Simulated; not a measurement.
Results of a calculation; reference values are marked as such.
Ionisation ladder of lanthanum, from La44+ to La56+. Each ion is in the ground configuration listed by NIST, and IE = E(next ion) - E(this ion), with E = 0 for the bare nucleus. Level of theory: scalar-relativistic Kohn-Sham, PBEsol, spin-polarised, spherical densities, finite nucleus; open shells are filled with parallel spins first (spin-orbit coupling, left out, can overturn this in heavy ions); Fermi nuclear charge, rms radius 4.855 fm (a radial shooting solver on a logarithmic mesh with Libxc functionals).

La44+: configuration [Ne] 3s2 3p1; E (hartree) -6653.6037; IE, Delta-SCF (eV) 3445.8; -e(HOMO) (eV) 3403.2; HOMO 3p up; <r> HOMO (bohr) 0.247; IE, NIST (eV) 3515; kind theory; error (eV) -69.2
La45+: configuration [Ne] 3s2; E (hartree) -6526.9732; IE, Delta-SCF (eV) 3712.9; -e(HOMO) (eV) 3674.8; HOMO 3s; <r> HOMO (bohr) 0.254; IE, NIST (eV) 3704; kind theory; error (eV) +8.9
La46+: configuration [Ne] 3s1; E (hartree) -6390.5272; IE, Delta-SCF (eV) 3808.4; -e(HOMO) (eV) 3770.0; HOMO 3s up; <r> HOMO (bohr) 0.252; IE, NIST (eV) 3800; kind theory; error (eV) +8.4
La47+: configuration [Ne]; E (hartree) -6250.5711; IE, Delta-SCF (eV) 8809.1; -e(HOMO) (eV) 8690.8; HOMO 2p; <r> HOMO (bohr) 0.0921; IE, NIST (eV) 8669; kind theory; error (eV) +140.1
La48+: configuration [He] 2s2 2p5; E (hartree) -5926.8437; IE, Delta-SCF (eV) 9050.5; -e(HOMO) (eV) 8933.0; HOMO 2p down; <r> HOMO (bohr) 0.0915; IE, NIST (eV) 8914; kind theory; error (eV) +136.5
La49+: configuration [He] 2s2 2p4; E (hartree) -5594.2431; IE, Delta-SCF (eV) 9287.7; -e(HOMO) (eV) 9173.0; HOMO 2p down; <r> HOMO (bohr) 0.0908; IE, NIST (eV) 9184; kind theory; error (eV) +103.7
La50+: configuration [He] 2s2 2p3; E (hartree) -5252.9249; IE, Delta-SCF (eV) 9612.2; -e(HOMO) (eV) 9488.8; HOMO 2p up; <r> HOMO (bohr) 0.0899; IE, NIST (eV) 9437; kind theory; error (eV) +175.2
La51+: configuration [He] 2s2 2p2; E (hartree) -4899.6823; IE, Delta-SCF (eV) 9862.9; -e(HOMO) (eV) 9740.3; HOMO 2p up; <r> HOMO (bohr) 0.0892; IE, NIST (eV) 10136; kind theory; error (eV) -273.1
La52+: configuration [He] 2s2 2p1; E (hartree) -4537.2275; IE, Delta-SCF (eV) 10109.0; -e(HOMO) (eV) 9989.3; HOMO 2p up; <r> HOMO (bohr) 0.0886; IE, NIST (eV) 10426; kind theory; error (eV) -317.0
La53+: configuration [He] 2s2; E (hartree) -4165.7284; IE, Delta-SCF (eV) 10805.1; -e(HOMO) (eV) 10713.8; HOMO 2s; <r> HOMO (bohr) 0.102; IE, NIST (eV) 10789; kind theory; error (eV) +16.1
La54+: configuration [He] 2s1; E (hartree) -3768.6489; IE, Delta-SCF (eV) 11047.2; -e(HOMO) (eV) 10954.7; HOMO 2s up; <r> HOMO (bohr) 0.101; IE, NIST (eV) 11033.4; kind theory; error (eV) +13.8
La55+: configuration [He]; E (hartree) -3362.6720; IE, Delta-SCF (eV) 45235; -e(HOMO) (eV) 44861; HOMO 1s; <r> HOMO (bohr) 0.0249; IE, NIST (eV) 45145.0; kind theory; error (eV) +89.8
La56+: configuration 1s1; E (hartree) -1700.3255; IE, Delta-SCF (eV) 46268; -e(HOMO) (eV) 45890; HOMO 1s up; <r> HOMO (bohr) 0.0247; IE, NIST (eV) 46245.8; kind theory; error (eV) +22.4

Reference values: NIST Atomic Spectra Database (exp. = measured, semi-emp. = semi-empirical, theory = theoretical value adopted there). The ionisation energy per charge of the ion left behind rises most, in proportion, at La55+ ([He]), from 200.86 to 807.76 eV. Open shells are spherical and high-spin; term and fine-structure splittings are not resolved. Spin-orbit splitting is averaged out at the scalar-relativistic level.

Time and hardware: 13 timed runs behind this took 0.03 to 0.09 s of wall time each (median 0.06 s), on one thread (processor not recorded).
